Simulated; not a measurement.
Q: The californium ion Cf2+, 96 electrons, occupied as [Rn] 5f10. Method: Dirac Kohn-Sham, BLYP, spin-unpolarised, spherical densities, finite nucleus; open shells are shared between the two j in proportion to 2j + 1; Fermi nuclear charge, rms radius 5.84 fm (estimated from 0.836 A^(1/3) + 0.57 fm); computed with a radial shooting solver on a logarithmic mesh with Libxc functionals. Some entries of the table are withheld. Estimate them.

orbital,occ.,eigenvalue (eV),<r^2> (bohr^2)
1s1/2,2,-135131.5,0.0002181
2s1/2,2,-25874.98,0.003177
2p1/2,2,-25042.88,0.002152
2p3/2,4,-19775.85,0.003309
3s1/2,2,(1),(2)
3p1/2,2,(3),0.01836
3p3/2,4,(4),0.02440
3d3/2,4,(5),0.01815
3d5/2,6,(6),0.01974
4s1/2,2,-1769.804,0.09429
4p1/2,2,-1589.699,0.09317
4p3/2,4,-1257.950,0.1193
4d3/2,4,-971.9850,(7)
4d5/2,6,-912.4417,(8)
4f5/2,6,-535.6393,(9)
4f7/2,8,-519.3214,(10)
5s1/2,2,-413.3599,0.3895
5p1/2,2,-339.7845,0.4165
5p3/2,4,-255.3879,0.5339
5d3/2,4,-147.3774,0.6529
5d5/2,6,-134.8401,0.7021
6s1/2,2,-69.9522,1.908
6p1/2,2,-48.3123,2.393
6p3/2,4,-35.3229,3.366
5f5/2,4.28571,-18.9204,1.686
5f7/2,5.71429,-17.2934,1.831

A: 
(1) 3s1/2 eigenvalue (eV): -6671.029
(2) 3s1/2 <r^2> (bohr^2): 0.02061
(3) 3p1/2 eigenvalue (eV): -6282.740
(4) 3p3/2 eigenvalue (eV): -5049.172
(5) 3d3/2 eigenvalue (eV): -4434.006
(6) 3d5/2 eigenvalue (eV): -4193.317
(7) 4d3/2 <r^2> (bohr^2): 0.1167
(8) 4d5/2 <r^2> (bohr^2): 0.1247
(9) 4f5/2 <r^2> (bohr^2): 0.1142
(10) 4f7/2 <r^2> (bohr^2): 0.1179

Run time: the run behind this took 0.26 s on one thread (processor not recorded).
